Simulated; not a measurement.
`CCB(O)CC` + NH₃ → `CCB(N)O` + `CC`  (ligand exchange at a B–C bond)

Isolated molecules relaxed with PBE0-D4/def2-TZVP; ΔE leaves out vibrations. CCSD(T)/CBS adds triple-zeta CCSD(T) − MP2 to the extrapolated MP2 energy (def2 sets, frozen cores). This one scheme is used for every species. DFT in def2-TZVPP. B3LYP here is the variant with VWN-RPA as its local correlation; programs differ in this. Each species was taken in one conformer, which may not be the lowest.

CCSD(T)/CBS gives -106.8 kJ/mol.

Question: Another level gave -119.7 kJ/mol. Which?
A. HF/def2-TZVPP
B. B3LYP/def2-TZVPP
C. revPBE-D4/def2-TZVPP
D. PBE/def2-TZVPP

Answer: B. B3LYP -119.7, PBE -111.3, HF/def2-TZVPP -125.8, revPBE-D4 -104.0 kJ/mol.

Largest T1 diagnostic among the species: 0.011.

Leaving LDA and LC-ωPBE aside and taking each functional with its dispersion term where it has one, the values, not all of them listed here, spread over 12.0 kJ/mol, from BHLYP-D4 to revPBE-D4. At CCSD(T), def2-SVP lies −12.9 kJ/mol from the extrapolated value and def2-TZVPP −0.9 kJ/mol. From BLYP to BHLYP (50 % exact exchange), in def2-TZVPP and without D4, ΔE moves by −3.2 kJ/mol.

CCSD(T)/CBS has its own doubt, a few kJ/mol and more with outer-core shells, so smaller differences from it don't rank the levels.

Wall times of runs on species here (4 to 17 atoms): revPBE-D4/def2-TZVPP single point (4 runs), 0.56 to 1.7 s each; CCSD(T)/def2-TZVPP single point (4 runs), 1.6 s to 7.4 min each. They ran on 2 to 8 threads of AMD EPYC 7R13 or Intel Xeon at 2.8 GHz (where recorded). Some hosts were shared with other jobs. The program was a development build.
